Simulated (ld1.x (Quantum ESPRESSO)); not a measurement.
**Debugging a pseudopotential input (Pu, ld1.x (Quantum ESPRESSO) 7.5)**

Command:

```bash
ld1.x < Pu.in > Pu.out
```

Input:

```
&input
   title='Pu', zed=94., rel=1, dft='PBE', iswitch=3,
   config='[Rn] 5f5 6d1 7s2 7p0',
   nld=4, rlderiv=4.05, eminld=-6.0, emaxld=5.0, deld=0.02
 /
 &inputp
   pseudotype=3, tm=.true., lloc=-1, rcloc=2.25,
   nlcc=.true., new_core_ps=.true., rcore=1.25,
   file_pseudopw='Pu.UPF', file_wfcaegen='ae.wfc', file_wfcncgen='nc.wfc', file_beta='beta', file_chi='chi', file_wfcusgen='us.wfc'
 /
8
6S  1  0   2.00   0.00  1.80  2.20  0.0
7S  2  0   2.00   0.00  1.80  2.20  0.0
6P  2  1   6.00   0.00  2.25  2.50  0.0
7P  3  1   0.00   0.00  2.25  2.50  0.0
6D  3  2   1.00   0.00  3.20  3.75  0.0
6D  3  2   0.00   0.60  3.20  3.75  0.0
5F  4  3   5.00   0.00  1.75  1.90  0.0
7F  4  3   0.00  -0.05  1.75  1.90  0.0
 &test
   configts(1)='5f5 6s2 6p6 6d1 7s2 7p0'
 /
```

This is an input that runs to its end, with one change: label 5F replaced by a shell that config does not hold. The unchanged file is no sound one. An occupied level of the Bessel-basis test differs from the generator's by 1.02 Ry, so cutoffs and ghosts were not judged. Its overlap operator is not positive definite. The potential misses its own reference levels by up to 1.2 eV, so it is not fit for use.

Problem. How does the run end?

Solution. The program refuses the input: "ld1_setup: no all electron for this ps".

```
Program LD1 v.7.5

 %%%%%%%%%%%%%%%%%%%%%%%%%%%%%%%%%%%%%%%%%%%%%%%%%%%%%%%%%%%%%%%%%%%%%%%%%%%%%%
     Error in routine ld1_setup (8):
     no all electron for this ps
 %%%%%%%%%%%%%%%%%%%%%%%%%%%%%%%%%%%%%%%%%%%%%%%%%%%%%%%%%%%%%%%%%%%%%%%%%%%%%%

     stopping ...
```
